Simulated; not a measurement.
Results of a calculation; reference values are marked as such.
Bk7+, configuration [Rn] 5f4.

Level of theory: non-relativistic Kohn-Sham, LDA (Slater exchange, Perdew-Wang correlation), spin-polarised, spherical densities, point nucleus; open shells are filled with parallel spins first (spin-orbit coupling, left out, can overturn this in heavy ions); relativity is left out, which matters for an element this heavy (a radial shooting solver on a logarithmic mesh with Libxc functionals).

Energy parts (eV):
part                       energy
total                  -791340.92
kinetic                 791139.85
electron-nucleus      -1868102.80
Hartree                 298132.43
exchange-correlation    -12510.39

Orbitals (lengths in bohr, moments of r in powers of bohr; <r^-3> diverges for s and p1/2; r(max) is where P^2 peaks):
orbital  occ.  eigenvalue (eV)      <r>   r(max)       <r^4>  <r^-3>
1s up       1        -112179.3  0.01559  0.01035   2.651e-07       -
1s down     1        -112179.3  0.01559  0.01035   2.651e-07       -
2s up       1        -19760.63  0.06511  0.05594  0.00004112       -
2s down     1        -19760.53  0.06511  0.05594  0.00004112       -
2p up       3        -19161.02  0.05486  0.04325  0.00002539   33180
2p down     3        -19160.96  0.05486  0.04325  0.00002539   33180
3s up       1        -5149.663   0.1615   0.1507    0.001300       -
3s down     1        -5148.816   0.1615   0.1507    0.001300       -
3p up       3        -4852.027   0.1529   0.1410    0.001121    7599
3p down     3        -4851.236   0.1529   0.1410    0.001121    7600
3d up       5        -4294.079   0.1321   0.1096   0.0007070    1391
3d down     5        -4293.467   0.1321   0.1096   0.0007069    1391
4s up       1        -1414.490   0.3414   0.3264     0.02421       -
4s down     1        -1414.011   0.3413   0.3264     0.02418       -
4p up       3        -1274.457   0.3398   0.3225     0.02458    2015
4p down     3        -1273.960   0.3397   0.3225     0.02455    2015
4d up       5        -1012.171   0.3338   0.3090     0.02478   341.6
4d down     5        -1011.623   0.3337   0.3090     0.02473   341.6
4f up       7        -646.6523   0.3164   0.2588     0.02328   90.76
4f down     7        -645.9089   0.3163   0.2589     0.02321   90.77
5s up       1        -392.7270   0.6886   0.6593      0.3878       -
5s down     1        -389.9298   0.6878   0.6585      0.3865       -
5p up       3        -336.0560   0.7125   0.6758      0.4547   518.0
5p down     3        -333.1876   0.7117   0.6749      0.4534   520.2
5d up       5        -235.2948   0.7734   0.7149      0.6692   75.86
5d down     5        -232.3220   0.7729   0.7138      0.6701   76.14
5f up       4        -114.3994   0.9560   0.8196       1.830   13.36
5f down     0        -111.5315   0.9612   0.8189       1.895   13.29
6s up       1        -126.6328    1.406    1.335       6.576       -
6s down     1        -124.9802    1.416    1.341       6.762       -
6p up       3        -107.6165    1.511    1.423       8.866   115.5
6p down     3        -106.2334    1.523    1.431       9.149   112.3
6d up       0         -76.7420    1.787    1.659       17.77   14.28
6d down     0         -75.8813    1.804    1.673       18.41   13.82
7s up       0         -58.4446    2.620    2.583       76.69       -
7s down     0         -58.0770    2.634    2.599       78.33       -

The highest occupied level is 6p down at -106.23 eV. The configuration is held as typed, so some empty levels lie below it. The electron density at the nucleus is 6.592e+05 e/bohr^3. Spin moment in Bohr magnetons: 4. Virial ratio -V/T = 2.00025. The spin density at the nucleus is -0.447 e/bohr^3 (1s 0.001, 2s -0.435, 3s -0.588, 4s -0.366, 5s -2.321, 6s 3.261). For comparison, the ionisation energy in NIST's Atomic Spectra Database is 114 eV (theoretical). In exact Kohn-Sham theory the highest level is minus the ionisation energy, but local and semilocal functionals leave it too shallow, through self-interaction and a potential that decays too fast; potentials with the right tail come closer.

Run time: the calculation behind this took 0.24 s of wall time on one thread (processor not recorded).
